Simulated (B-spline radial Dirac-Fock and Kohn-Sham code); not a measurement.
Model: relaxed Dirac-Fock hole states (ΔSCF) with Breit and QED corrections and a finite nucleus. Program: an atomic code on a B-spline grid. No correlation.

Question: Identify the element and charge state from the binding energies below (tabulated ground configuration; the least bound level is included).

```tsv
level	binding energy (eV)
L1	12146.2
M4	1910.6
M5	1848.2
N2	537.3
N3	469.5
O2	86.79
O4,5	36.00
```

Answer: W³⁺: Z = 74 with 71 electrons, [Xe] 4f14 5d3.

Question: An atom or ion in its tabulated ground configuration has these computed binding energies (the last is its least bound level). Which is it?

```tsv
level	binding energy (eV)
L2	22386.1
L3	18804.7
M3	6210.7
M4	5653.5
M5	5483.4
N1	3215.1
N5	2483.1
```

Answer: Pa⁴⁵⁺: Z = 91 with 46 electrons, [Kr] 4d10.

Question: An atom or ion in its tabulated ground configuration has these computed binding energies (the last is its least bound level). Which is it?

```
level  binding energy (eV)
    K             118974.9
   M1               6055.5
   M2               5679.8
   M3               4749.3
   N4               1122.1
   O3                500.5
 O4,5                386.6
```

Answer: Np¹⁶⁺: Z = 93 with 77 electrons, [Xe] 4f14 5d9. The hydrogen-like estimate √(E/Ry) = 93.5 for the K level lies 0.5 above Z (screening lowers it, relativity raises it); the outermost level, at 386.6 eV, points to the charge.

Question: An atom or ion in its tabulated ground configuration has these computed binding energies (the last is its least bound level). Which is it?

| level | binding energy (eV) |
| --- | --- |
| K | 61450.3 |
| L1 | 10616.3 |
| M3 | 2076.6 |
| N1 | 612.8 |
| N3 | 469.8 |
| N4 | 317.8 |
| N6,7 | 121.6 |

Answer: Yb⁷⁺: Z = 70 with 63 electrons, [Kr] 4d10 4f12 5s2 5p3. The hydrogen-like estimate √(E/Ry) = 67.2 for the K level lies 2.8 below Z (screening lowers it, relativity raises it); the outermost level, at 121.6 eV, points to the charge.

Question: An atom or ion in its tabulated ground configuration has these computed binding energies (the last is its least bound level). Which is it?

```
level  binding energy (eV)
   L2              11956.6
   M4               2914.6
   M5               2859.1
   N1               1599.8
   N2               1495.0
   N3               1420.0
 N4,5               1251.0
```

Answer: Hf³¹⁺: Z = 72 with 41 electrons, [Kr] 4d5.
